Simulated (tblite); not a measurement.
Task: Give a GFN2-xTB geometry of InChI=1S/C6H5FN/c1-5-3-2-4-8-6(5)7/h2,4H,1H3. (Doublet state.)

Result: 
```xyz
13
C6H5FN angstrom
C     -2.054   -0.465    0.116
C     -0.583   -0.202    0.058
C      0.400   -1.113    0.328
C      1.734   -0.829    0.255
C      2.073    0.473   -0.121
N      1.167    1.385   -0.391
C     -0.095    1.067   -0.308
F     -0.979    2.034   -0.591
H     -2.462   -0.522   -0.893
H     -2.247   -1.403    0.627
H     -2.563    0.345    0.635
H      2.503   -1.552    0.470
H      3.104    0.783   -0.204
```

Any rigid rotation of these coordinates is as good. Atoms count from 1 in this order. Of the pairs four or more bonds apart, F8···H11 is among the closest relative to their van der Waals radii: 2.62 Å, 98 % of the sum of Bondi's values. C5 (carbon bonded to C, N and H) is planar (angles 122.4°, 121.4° and 116.3°, sum 360.0°, 0.00 Å off the plane of its three neighbours). C2 (carbon bonded to 3 C) is planar (angles 125.7°, 120.6° and 113.7°, sum 360.0°, 0.00 Å off the plane of its three neighbours). The 6-membered ring C2–C3–C4–C5–N6–C7 has internal angles of 113.7° to 124.9°; it is planar, 0.00 Å rms from its mean plane, widest ring torsion 0°.

Bonds between heavy atoms (Å): C1–C2 1.495, C2–C3 1.367, C3–C4 1.366, C4–C5 1.396, C5–N6 1.314, N6–C7 1.304, C7–F8 1.340, C2–C7 1.409.

Structure optimised with GFN2-xTB, isolated species. This method treats the open shell by occupation alone, without spin polarisation.

Its GFN2-xTB frequencies are all real (lowest 22 cm⁻¹).

Hardware: Arm Neoverse V2, one thread, no GPU, on a shared host. Cost: 0.11 s. This is the geometry optimisation.

The numbers are calculated, not measured.
